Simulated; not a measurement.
C$_{12}$H$_{10}$Cl$_{2}$Si (`Cl[Si](Cl)(c1ccccc1)c1ccccc1`). The species carries charge 0 and has multiplicity 1. The structure was optimised at the PBE0-D4/def2-TZVP level. It is one conformer, not always the lowest.

```xyz
25

Cl   -0.133    0.238   -3.290
Si   -0.873    0.012   -1.386
Cl   -2.905   -0.251   -1.552
C    -0.526    1.542   -0.399
C    -1.410    1.973    0.591
C    -1.106    3.072    1.379
C     0.086    3.755    1.188
C     0.973    3.338    0.207
C     0.669    2.239   -0.581
C    -0.127   -1.506   -0.634
C    -0.219   -2.746   -1.270
C     0.336   -3.876   -0.695
C     0.992   -3.783    0.526
C     1.091   -2.559    1.168
C     0.535   -1.427    0.591
H    -2.348    1.451    0.742
H    -1.804    3.399    2.142
H     0.322    4.616    1.802
H     1.903    3.874    0.051
H     1.366    1.927   -1.352
H    -0.728   -2.829   -2.224
H     0.258   -4.833   -1.198
H     1.427   -4.668    0.975
H     1.604   -2.484    2.120
H     0.618   -0.472    1.099
```

Question: What is the dipole moment at PBE/def2-TZVPP? (Estimate.)

Answer: The calculation gave: 2.69 D, with components (1.43, 0.04, 2.28) D in this frame, pointing from negative to positive charge.

Question: And with r2SCAN, B3LYP, ωB97M-V? (Best estimate.)

Answer: the program gave: r2SCAN 2.79 D, B3LYP 2.75 D, ωB97M-V 2.74 D.

Question: Give the Mulliken charges with PBE, ωB97M-V, B3LYP in def2-TZVPP. (An estimate is asked.)

Answer: The calculation gave: 
| atom | PBE | ωB97M-V | B3LYP |
| --- | --- | --- | --- |
| Cl1 | -0.22 | -0.19 | -0.24 |
| Si2 | 0.49 | 0.57 | 0.60 |
| Cl3 | -0.21 | -0.19 | -0.24 |
| C4 | -0.03 | -0.19 | -0.09 |
| C5 | -0.09 | -0.07 | -0.10 |
| C6 | -0.15 | -0.15 | -0.15 |
| C7 | -0.07 | -0.08 | -0.09 |
| C8 | -0.15 | -0.15 | -0.15 |
| C9 | -0.10 | -0.07 | -0.11 |
| C10 | -0.02 | -0.10 | -0.08 |
| C11 | -0.11 | -0.10 | -0.13 |
| C12 | -0.15 | -0.15 | -0.15 |
| C13 | -0.07 | -0.08 | -0.09 |
| C14 | -0.15 | -0.16 | -0.16 |
| C15 | -0.09 | -0.09 | -0.09 |
| H16 | 0.10 | 0.11 | 0.12 |
| H17 | 0.12 | 0.12 | 0.13 |
| H18 | 0.12 | 0.12 | 0.13 |
| H19 | 0.12 | 0.12 | 0.13 |
| H20 | 0.10 | 0.11 | 0.12 |
| H21 | 0.10 | 0.11 | 0.12 |
| H22 | 0.11 | 0.12 | 0.13 |
| H23 | 0.12 | 0.12 | 0.13 |
| H24 | 0.11 | 0.12 | 0.13 |
| H25 | 0.11 | 0.13 | 0.14 |

B3LYP here is the variant with VWN-RPA as its local correlation; programs differ in this.

Wall-clock times of runs on this molecule (25 atoms): PBE0-D4/def2-TZVPP single point, 2.7 s; B97M-V/def2-TZVPP single point, 3.4 s; wB97M-V/def2-TZVPP single point, 5 s; PBE0-D4/def2-TZVP relaxation, 25 s. They ran on one NVIDIA H100 GPU, with 11 threads of AMD EPYC 7R13. The hosts were shared, so the times are rough. The program was a development build.
